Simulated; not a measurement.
Lv I, 116 electrons, occupied as [Rn] 5f14 6d10 7s2 7p3 7d1 (a chosen configuration; the ground configuration is not known). Calculated with a radial shooting solver on a logarithmic mesh with Libxc functionals: scalar-relativistic Kohn-Sham, exchange-only B88, spin-polarised, spherical densities, point nucleus; open shells are filled with parallel spins first (spin-orbit coupling, left out, can overturn this in heavy ions).

Normalised radial functions P(r) = r R(r), r in bohr:

| r | 7p down |
|---|---|
| 0.0005166 | 0.0009 |
| 0.0007346 | 0.0016 |
| 0.001045 | 0.0027 |
| 0.001485 | 0.0046 |
| 0.002112 | 0.0076 |
| 0.003003 | 0.0126 |
| 0.00427 | 0.0205 |
| 0.006071 | 0.0324 |
| 0.008633 | 0.0488 |
| 0.01227 | 0.0681 |
| 0.01745 | 0.0839 |
| 0.02482 | 0.0816 |
| 0.03529 | 0.0419 |
| 0.05018 | -0.0386 |
| 0.07135 | -0.1106 |
| 0.1014 | -0.0748 |
| 0.1431 | 0.0798 |
| 0.2035 | 0.1491 |
| 0.2893 | -0.0562 |
| 0.4114 | -0.2157 |
| 0.585 | 0.0525 |
| 0.8318 | 0.3318 |
| 1.183 | 0.0762 |
| 1.682 | -0.4472 |
| 2.391 | -0.6778 |
| 3.4 | -0.5231 |
| 4.835 | -0.2525 |
| 6.874 | -0.0747 |
| 9.775 | -0.0121 |
| 13.9 | -0.0009 |
| 19.76 | 0.0000 |
| 28.1 | 0.0000 |

7p down (empty): eigenvalue -5.529 eV, 5 radial nodes at r = 0.0430, 0.122, 0.269, 0.559, 1.25 bohr, <r> = 2.89 bohr, 90 % of the charge inside 4.30 bohr.

The calculation behind this took 0.58 s of wall time on one thread (processor not recorded).
